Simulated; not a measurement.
Species: Po XXV. Configuration: [Kr] 4d10 4f14 (the NIST ground configuration).

All-electron calculation, scalar-relativistic Kohn-Sham, BLYP, spin-polarised, spherical densities, finite nucleus; Fermi nuclear charge, rms radius 5.5628 fm. Program: a radial shooting solver on a logarithmic mesh with Libxc functionals.

Energy parts (eV):
| part | energy |
|---|---|
| total | -597240.32 |
| kinetic | 680004.87 |
| electron-nucleus | -1456355.20 |
| Hartree | 189478.05 |
| exchange-correlation | -10368.03 |

Orbitals (lengths in bohr, moments of r in powers of bohr; r(max) is where P^2 peaks):
\begin{tabular}{lrrrrr}
orbital & occ. & eigenvalue (eV) & <r^4> & r(max) & <1/r> \\ \hline
1s & 2 & -93857.64 & 3.135e-07 & 0.009481 & 105.2 \\
2s & 2 & -17452.94 & 0.00004472 & 0.05525 & 24.74 \\
2p & 6 & -14987.51 & 0.00003768 & 0.04621 & 21.55 \\
3s & 2 & -4693.821 & 0.001591 & 0.1557 & 9.173 \\
3p & 6 & -3991.121 & 0.001792 & 0.1563 & 8.254 \\
3d & 10 & -3296.285 & 0.001372 & 0.1273 & 7.733 \\
4s & 2 & -1543.367 & 0.03314 & 0.3484 & 3.988 \\
4p & 6 & -1311.004 & 0.04377 & 0.3679 & 3.585 \\
4d & 10 & -1048.761 & 0.05488 & 0.3718 & 3.251 \\
4f & 14 & -760.6193 & 0.06524 & 0.3283 & 2.921 \\
\end{tabular}

The highest occupied level is 4f at -760.62 eV. For comparison, the ionisation energy in NIST's Atomic Spectra Database is 740 eV (theoretical). In exact Kohn-Sham theory the highest level is minus the ionisation energy; the functional's error, spin-orbit coupling or QED terms that a run lacks, the filling of open shells and the uncertainty of a tabulated value can all part the two. Summed over all electrons, <r^2> = 6.532 bohr^2, which gives a Langevin (diamagnetic) susceptibility term of -5.17 x 10^-6 cm^3/mol. The electron density at the nucleus is 3.484e+06 e/bohr^3 (large components only).

Beside tabulated values, note that scalar-relativistic runs lack spin-orbit coupling.

The run behind this needed 0.23 s of wall time on one thread (processor not recorded).
